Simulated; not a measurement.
`[OH][GaH][SiH2]F`. Charge 0, multiplicity 1.

Z-matrix (Å, degrees):
```
Si
Ga 1 2.420
F 1 1.612 2 107.9
H 1 1.488 2 113.0 3 -118.6
H 1 1.488 2 113.0 3 118.6
O 2 1.790 1 116.0 3 -0.1
H 2 1.562 1 130.5 3 179.9
H 6 0.960 2 113.9 1 0.0
```

(1) List the harmonic frequencies (cm⁻¹, unscaled) at PBE0-D4/def2-TZVP. (An estimate is asked.)

(2) Is this a minimum?

(3) Give the ideal-gas thermochemistry at 298.15 K and 1 bar (rigid rotor, harmonic oscillator; point group Cs, symmetry number 1).

## Answers

(1) The calculation gave: 52, 76, 210, 323, 330, 458, 534, 593, 691, 732, 836, 854, 876, 941, 1995, 2204, 2212, 3895.

(2) Yes, all 18 modes are real.

(3) Zero-point energy 106.5 kJ/mol; H(298) − E = 127.0 kJ/mol; entropy 352.3 J/(mol·K), of which translation 170.2, rotation 113.6, vibration 68.5; G(298) − E = 21.9 kJ/mol. Modes under 100 cm⁻¹ are hindered rotations or soft bends, so the harmonic entropy is rough.

Wall-clock times of runs on this molecule (8 atoms): PBE0-D4/def2-TZVP relaxation, 22 s; PBE0-D4/def2-TZVP vibrational analysis, 91 s. They ran on 4 threads of Arm Neoverse V2 (where recorded). Some hosts were shared, so the times are rough. The program was a development build.
